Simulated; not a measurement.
Reactions of CH$_{7}$BGeS, SMILES `CS[BH][GeH3]`.

Gas-phase electronic energies from the program, PBE0-D4/def2-TZVP geometries. CCSD(T)/CBS adds triple-zeta CCSD(T) − MP2 to the extrapolated MP2 energy (def2 sets, frozen cores). This one scheme is used for every species. For Ge outer-core shells are correlated without core-valence functions, which leaves a few kJ/mol of doubt a bond. Scalar relativity is left out up to krypton. Each species was taken in one conformer, which may not be the lowest.

Task: Order these by ΔE at CCSD(T)/CBS, lowest first. (Estimate.)
A. `CS[BH][GeH3]` + `C[CH2][Ge][NH2]` → `CC[BH][GeH3]` + `C[S][Ge][NH2]`
B. `CS[BH][GeH3]` + `CC#CS` → `CC#C[S][GeH3]` + `BSC`
C. `CS[BH][GeH3]` + `B[CH2][AlH2]` → `B[CH2][AlH][GeH3]` + `BSC`
D. `CS[BH][GeH3]` + `[SiH3]N[SiH3]` → `[SiH3][N]([SiH3])[GeH3]` + `BSC`
E. `CS[BH][GeH3]` + BH₃ → `B[BH][GeH3]` + CH₃SH

Result: B (-11.2 kcal/mol), C (-7.0 kcal/mol), D (-2.9 kcal/mol), A (-0.6 kcal/mol), E (+24.4 kcal/mol).

Largest T1 diagnostic: 0.014, for `BSC`.

Wall-clock times of runs on species here: PBE0-D4/def2-TZVP vibrational analysis (9 runs), 3.5 s to 4 min each. They ran on 2 to 4 threads of various AMD EPYC, Arm Neoverse and Intel Xeon processors (where recorded). Some shared hosts; development build.
